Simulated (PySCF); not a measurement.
Isomers of C5H10GeSi, from PySCF 2.14.0, PBE0-D3(BJ)/def2-SVP geometry optimisation, gas phase. One conformer each, no zero-point energy, no frequencies.

Problem. Which is lowest in electronic energy at this level?
A. `[SiH3:1][CH2:2][C:3]1=[CH:4][GeH2:5][CH:6]=[CH:7]1` with Si1–C2–C3–C4 98°: A = 3887, B = 676.6, C = 635.7 MHz, dipole 0.70 D
B. `[CH2:1]=[CH:2][CH2:3][SiH2:4][C:5]#[C:6][GeH3:7]` with C1–C2–C3–Si4 110°, C2–C3–Si4–C5 55°: A = 2854, B = 423.6, C = 381.0 MHz, dipole 0.54 D
C. `[CH2:1]=[C:2]([CH3:3])[GeH2:4][C:5]#[C:6][SiH3:7]` with C1–C2–Ge4–C5 125°: A = 2723, B = 588.5, C = 522.4 MHz, dipole 1.03 D
D. `[CH:1]#[C:2][Si@@H:3]([CH:4]=[CH2:5])[CH2:6][GeH3:7]` with C2–Si3–C4–C5 126°, C2–Si3–C6–Ge7 56°: A = 1945, B = 771.6, C = 587.0 MHz, dipole 1.07 D
E. `[CH2:1]=[C:2]([CH3:3])[SiH2:4][C:5]#[C:6][GeH3:7]` with C1–C2–Si4–C5 1°: A = 4635, B = 398.1, C = 370.7 MHz, dipole 0.67 D
F. `[CH:1]#[C:2]/[CH:3]=[CH:4]/[GeH2:5][CH2:6][SiH3:7]` with C3–C4–Ge5–C6 116°, C4–Ge5–C6–Si7 57°: A = 2289, B = 657.2, C = 534.3 MHz, dipole 0.69 D

Solution. A. That is `[SiH3]CC1=[CH][GeH2][CH]=C1`, 25.9 kcal/mol below the next.

```tsv
SMILES	mapped SMILES	E (Eh)	relative (kcal/mol)	relative (kJ/mol)	dipole (D)
[SiH3]CC1=[CH][GeH2][CH]=C1	[SiH3:1][CH2:2][C:3]1=[CH:4][GeH2:5][CH:6]=[CH:7]1	-2561.89488	0.0	0.0	0.70
C#C[Si@@H](C=C)[CH2][GeH3]	[CH:1]#[C:2][Si@@H:3]([CH:4]=[CH2:5])[CH2:6][GeH3:7]	-2561.85367	25.9	108.2	1.07
C=C(C)[SiH2]C#[C][GeH3]	[CH2:1]=[C:2]([CH3:3])[SiH2:4][C:5]#[C:6][GeH3:7]	-2561.85359	25.9	108.4	0.67
C=CC[SiH2]C#[C][GeH3]	[CH2:1]=[CH:2][CH2:3][SiH2:4][C:5]#[C:6][GeH3:7]	-2561.85296	26.3	110.1	0.54
C=[C](C)[GeH2][C]#C[SiH3]	[CH2:1]=[C:2]([CH3:3])[GeH2:4][C:5]#[C:6][SiH3:7]	-2561.84865	29.0	121.4	1.03
C#C/C=[CH]/[GeH2][CH2][SiH3]	[CH:1]#[C:2]/[CH:3]=[CH:4]/[GeH2:5][CH2:6][SiH3:7]	-2561.83817	35.6	148.9	0.69
```

As drawn, the highest has a C≡C bond, which the lowest lacks.

Timing: 6 timed runs behind this (PBE0-D3(BJ)/def2-SVP geometry optimisation; inputs of 17 atoms) took 77 s to 4.4 min of wall time each (median 2.5 min), on one thread of Arm Neoverse N1 or Arm Neoverse V1 (where recorded). Some hosts were shared, so the times are rough.
